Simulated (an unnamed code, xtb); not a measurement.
## Isomers of C2H9NSSi in order of energy

4 gas-phase structures of C2H9NSSi, from a drawn sample of its isomers (lower ones may exist). Each was relaxed with GFN2-xTB; where two conformers were screened, the lower at r2SCAN-D4/def2-SVP is listed:

A. `CCN[SiH2]S`, a singlet
B. `CS[Si@H](C)N`, a singlet
C. `CN[SiH2]SC`, a singlet
D. `CN(C)[SiH2]S`, a singlet

Question: Which do you expect lowest at r2SCAN-D4/def2-SVP, and how would the others follow?

Answer: Calculated order at r2SCAN-D4/def2-SVP: B (0.0), A (55.8), C (76.3), D (82.9) kJ/mol.

Energies above the lowest of each column, in kJ/mol; the last columns are at B3LYP-D3(BJ)/def2-SVP geometries (a dash: not run or not comparable):

| structure | GFN2-xTB | HF/STO-3G | r2SCAN-D4/def2-SVP | B3LYP-D3(BJ)/def2-SVP | CCSD(T)/def2-SVP + ΔMP2/def2-TZVPP |
| --- | --- | --- | --- | --- | --- |
| B | 63.4 | 0.0 | 0.0 | 0.0 | 0.0 |
| A | 0.0 | 56.4 | 55.8 | 45.6 | 62.5 |
| C | 42.0 | 55.7 | 76.3 | 65.6 | 82.2 |
| D | 7.4 | 70.3 | 82.9 | 70.3 | – |

CCSD(T)/def2-SVP + ΔMP2/def2-TZVPP puts B lowest of those it was run on; GFN2-xTB picks A. Flexible structures stand in one conformer each, not always the lowest. Frequencies (GFN2-xTB) were run for A, B, C alone. The ΔMP2 step shifts differences by up to 26.2 kJ/mol, which makes them less sure. ΔMP2 is the change of the MP2 energy from the smaller to the larger basis.

Over these structures GFN2-xTB departs from r2SCAN-D4/def2-SVP by 44.5 kJ/mol on average once a common shift is removed. The r2SCAN-D4/def2-SVP energy: about 1.2 s on a shared host (unnamed code, xtb 6.7.1).

Hardware for the timed runs behind this: 2 threads of Intel Xeon 6975P-C (Granite Rapids). The machines were shared, and the unnamed code was a development build.
